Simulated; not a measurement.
Reactions of C4H5N, SMILES `C/C=C/C#N`.

Program: an electronic-structure code. Geometries: PBE0-D4/def2-TZVP. ΔE: electronic, gas phase. CCSD(T)/CBS adds triple-zeta CCSD(T) − MP2 to the extrapolated MP2 energy (def2 sets, frozen cores). Small cases extrapolate CCSD(T) itself. Double bonds are as drawn, so ΔE can hold a change between cis and trans. DFT in def2-TZVPP. B3LYP here is the variant with VWN-RPA as its local correlation; programs differ in this. No spin–orbit coupling; open shells (•) take unrestricted orbitals. Spin–orbit coupling would lower the free atoms: a little for C. Bonds to Br are less sure, by a few kJ/mol each and by 10 to 20 or more in all where they break to atoms, as the def2 sets lack core-valence functions. Scalar relativity is left out up to krypton. One conformer a species, not always the lowest.

```json
{"reaction": "`C/C=C/C#N` + `C#N` → `N#C/C=C/C#N` + CH₄", "B3LYP-D4 (eV)": "-0.24", "r2SCAN-D4 (eV)": "-0.27"}
{"reaction": "`C/C=C/C#N` + HCl → `C/C=C/Cl` + `C#N`", "B3LYP-D4 (eV)": "0.67", "r2SCAN-D4 (eV)": "0.70"}
{"reaction": "`C/C=C/C#N` + HBr → `C/C=C/Br` + `C#N`", "B3LYP-D4 (eV)": "0.64", "r2SCAN-D4 (eV)": "0.67"}
{"reaction": "`C/C=C/C#N` + ethylene → `C=C/C=C/C#N` + CH₄", "B3LYP-D4 (eV)": "-0.40", "r2SCAN-D4 (eV)": "-0.44"}
{"reaction": "`C/C=C/C#N` → pyrrole", "B3LYP-D4 (eV)": "-0.51", "r2SCAN-D4 (eV)": "-0.70"}
{"reaction": "`C/C=C/C#N` → 4 C• + 5 H• + N•", "B3LYP-D4 (eV)": "46.18", "r2SCAN-D4 (eV)": "46.06"}
{"reaction": "`C/C=C/C#N` → `CC=C=C=N`", "B3LYP-D4 (eV)": "1.47", "r2SCAN-D4 (eV)": "1.38"}
{"reaction": "`C/C=C/C#N` → `C=CC#N` + `[CH2]` (triplet)", "B3LYP-D4 (eV)": "4.63", "r2SCAN-D4 (eV)": "4.50"}
```

(1) Give the CCSD(T)/CBS values in the same order. (Best estimate.)

Largest T1 diagnostic: 0.015, for `CC=C=C=N`.

Extrapolated directly: `C/C=C/C#N` → 4 C• + 5 H• + N•.

Results:

(1) The calculation gave: -0.14, 0.62, 0.55, -0.33, -0.51, 45.83, 1.72, 4.68 eV.

Wall times of runs on species here (2 to 11 atoms): PBE0-D4/def2-TZVPP single point (14 runs), 0.2 to 3.3 s each on 2 to 4 threads; r2SCAN-D4/def2-TZVPP single point (14 runs), 0.6 to 6 s each on 2 to 4 threads; PBE0-D4/def2-TZVP relaxation (14 runs), 0.65 to 54 s each on 2 to 4 threads, plus one NVIDIA H100 GPU for one of the runs; PBE0-D4/def2-TZVP vibrational analysis (13 runs), 1.5 s to 2.9 min each on 2 to 4 threads. They ran on various AMD EPYC, Arm Neoverse and Intel Xeon processors (where recorded). Some hosts and some GPUs were shared, so the times are rough. The program was a development build.
